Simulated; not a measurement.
Input (CCSD(T)/aug-cc-pVDZ):

Input:
```yaml
crystal:
  periodic: [false, false, false]
  atoms:
    - {symbol: Se, position_ang: [-1.69381199, 0.00471556, 0.09582706]}
    - {symbol: C, position_ang: [0.09056619, 0.03122959, -0.03337844]}
    - {symbol: Se, position_ang: [1.73187779, -0.04283810, -0.06386097]}
    - {symbol: H, position_ang: [-1.83763439, 1.10878856, -0.88657641]}
basis:
  gaussian:
    orbitals: aug-cc-pVDZ
total_charge: 1
magnetization: {spin_polarized: false}
correlation: {method: ccsd_t, electrons: outside_noble_gas}
output: {forces: true}
```

Output:

```
Functional definition: HF
integrals: 0.16 GiB planned
1141 factors; integrals over basis functions are off by at most 1.1e-3 eV
mean field: 0.60 GiB planned
mean field evaluation 1: about -131640.2311 eV, gradient 2.0e1 eV
mean field evaluation 2: about -131640.2440 eV, gradient 2.0e1 eV
mean field evaluation 4: about -131641.6345 eV, gradient 3.4e0 eV
mean field evaluation 8: about -131641.6953 eV, gradient 3.2e-1 eV
mean field evaluation 16: about -131640.7893 eV, gradient 1.8e1 eV
mean field evaluation 32: about -131628.6038 eV, gradient 4.3e1 eV
mean field -131641.69721544 eV, -4837.7431427203 hartree, gradient 1.2e-6 eV, S^2 0.000000; 1 other end points of the search recorded, 0 dependent functions left out; unrestricted orbitals would lower it
29 core orbitals not correlated
reference -131641.69721544 eV, -4837.7431427203 hartree; 8, 8 occupied and 67, 67 virtual orbitals, 1141 factors
densities: 0.39 GiB planned
second order -10.39408991 eV of doubles, -0.00000000 eV of singles
coupled cluster: 0.29 GiB planned
cycle   1  -10.24430386 eV  change    1.5e-1 eV  update   1.3e-1
cycle   2  -10.70798134 eV  change   -4.6e-1 eV  update   4.8e-2
cycle   3  -10.84111336 eV  change   -1.3e-1 eV  update   2.3e-2
cycle   4  -10.84057670 eV  change    5.4e-4 eV  update   6.9e-3
cycle   5  -10.84189134 eV  change   -1.3e-3 eV  update   2.6e-3
cycle   6  -10.84206835 eV  change   -1.8e-4 eV  update   7.5e-4
cycle   7  -10.84160041 eV  change    4.7e-4 eV  update   2.6e-4
cycle   8  -10.84174815 eV  change   -1.5e-4 eV  update   9.8e-5
cycle   9  -10.84172954 eV  change    1.9e-5 eV  update   3.4e-5
cycle  10  -10.84170366 eV  change    2.6e-5 eV  update   1.2e-5
cycle  11  -10.84170177 eV  change    1.9e-6 eV  update   5.2e-6
cycle  12  -10.84170169 eV  change    7.4e-8 eV  update   2.0e-6
coupled cluster: 0.29 GiB planned
perturbative correction -0.62678037 eV, -0.0230337536 hartree
the calculation of the forces begins
mean field evaluation 64: about -131641.6972 eV, gradient 1.2e-6 eV
Total energy: -131653.16569750 eV, -4838.1646016623 hartree
Atom 0 at    -1.693812     0.004716     0.095827 Å, force    -0.863461    -0.067524     0.111610 eV/Å
Atom 1 at     0.090566     0.031230    -0.033378 Å, force    -0.433125     0.087458    -0.052907 eV/Å
Atom 2 at     1.731878    -0.042838    -0.063861 Å, force     1.288369    -0.062362    -0.020139 eV/Å
Atom 3 at    -1.837634     1.108789    -0.886576 Å, force     0.008217     0.042428    -0.038565 eV/Å
Dipole moment:     0.041272     0.125668    -0.115224 e Å
```
